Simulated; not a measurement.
Yb8+, configuration [Kr] 4d10 4f9 5s2 5p5 (not the ground configuration). Calculated with a radial shooting solver on a logarithmic mesh with Libxc functionals: scalar-relativistic Kohn-Sham, PBEsol, spin-polarised, spherical densities, finite nucleus; open shells are filled with parallel spins first (spin-orbit coupling, left out, can overturn this in heavy ions); Fermi nuclear charge, rms radius 5.3108 fm.

Normalised radial functions P(r) = r R(r), r in bohr:

r,5p down
0.0007179,0.0009
0.0008225,0.0012
0.0009424,0.0014
0.00108,0.0018
0.001237,0.0023
0.001417,0.0029
0.001624,0.0036
0.00186,0.0045
0.002131,0.0057
0.002442,0.0072
0.002797,0.0090
0.003205,0.0113
0.003672,0.0142
0.004207,0.0178
0.004819,0.0222
0.005521,0.0277
0.006326,0.0345
0.007247,0.0428
0.008303,0.0528
0.009513,0.0649
0.0109,0.0793
0.01249,0.0962
0.01431,0.1158
0.01639,0.1380
0.01878,0.1625
0.02151,0.1887
0.02465,0.2154
0.02824,0.2410
0.03235,0.2628
0.03706,0.2777
0.04246,0.2818
0.04865,0.2705
0.05574,0.2396
0.06386,0.1857
0.07316,0.1076
0.08382,0.0076
0.09603,-0.1074
0.11,-0.2246
0.126,-0.3260
0.1444,-0.3899
0.1654,-0.3956
0.1895,-0.3281
0.2172,-0.1853
0.2488,0.0172
0.285,0.2449
0.3266,0.4485
0.3741,0.5747
0.4286,0.5805
0.4911,0.4472
0.5626,0.1885
0.6446,-0.1514
0.7385,-0.5087
0.8461,-0.8163
0.9694,-1.0200
1.111,-1.0903
1.272,-1.0279
1.458,-0.8632
1.67,-0.6458
1.913,-0.4286
2.192,-0.2504
2.511,-0.1269
2.877,-0.0547
3.297,-0.0196
3.777,-0.0057

5p down: eigenvalue -146.54 eV, 3 radial nodes at r = 0.0846, 0.246, 0.608 bohr, <r> = 1.20 bohr, 90 % of the charge inside 1.71 bohr.

Run time: the calculation behind this took 0.34 s (wall time) on one thread (processor not recorded).
